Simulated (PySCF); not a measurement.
PySCF was given this input:
```python
from pyscf import gto, scf, dft

mol = gto.Mole()
mol.atom = '''
    C    -0.61420000    1.11590000    0.56410000
    C    -0.09010000    0.02020000   -0.36040000
    C     1.35060000   -0.34120000   -0.00900000
    N    -0.92020000   -1.16670000   -0.18850000
    H     0.00310000    2.00670000    0.48570000
    H    -0.60020000    0.76100000    1.59070000
    H    -1.63700000    1.37810000    0.30330000
    H    -0.11220000    0.39990000   -1.40170000
    H     1.72360000   -1.11430000   -0.67700000
    H     1.39180000   -0.71630000    1.00970000
    H     1.99300000    0.53090000   -0.09460000
    H    -0.60270000   -1.91270000   -0.79820000
    H    -1.88540000   -0.96140000   -0.42410000
'''
mol.basis = 'cc-pvtz'
mol.spin = 2
mol.verbose = 4
mol.build()

mf = dft.UKS(mol)
mf.xc = 'blyp'
mf = mf.density_fit(auxbasis='def2-universal-jkfit')
mf.kernel()
```

### Question
What does this run give for the <S^2>, number of basis functions, HOMO energy, Mulliken (on the basis functions themselves) charges in atom order?

### Answer

```
Quantity                                                                                                                                                                                  Result
------------------------------------------------------------------  ----------------------------------------------------------------------------------------------------------------------------
<S^2>                                                                                                                                                                                      2.003
number of basis functions                                                                                                                                                                    246
HOMO energy                                                                                                                                                                             -0.78 eV
Mulliken (on the basis functions themselves) charges in atom order  C1 -0.18, C2 0.22, C3 -0.18, N4 0.29, H5 0.05, H6 0.09, H7 0.02, H8 -0.05, H9 0.02, H10 0.09, H11 0.05, H12 -0.22, H13 -0.22
```

The input sets a triplet (`mol.spin = 2`), which is an excited state of isopropylamine: its ground state is a closed-shell singlet. The HOMO is the highest occupied spin-up level. It and the charges, such as the positive nitrogen, belong to this triplet and not to the ground state. The SCF isn't shown to have found the lowest triplet, and cc-pVTZ lacks the diffuse functions that so weakly bound an electron needs.
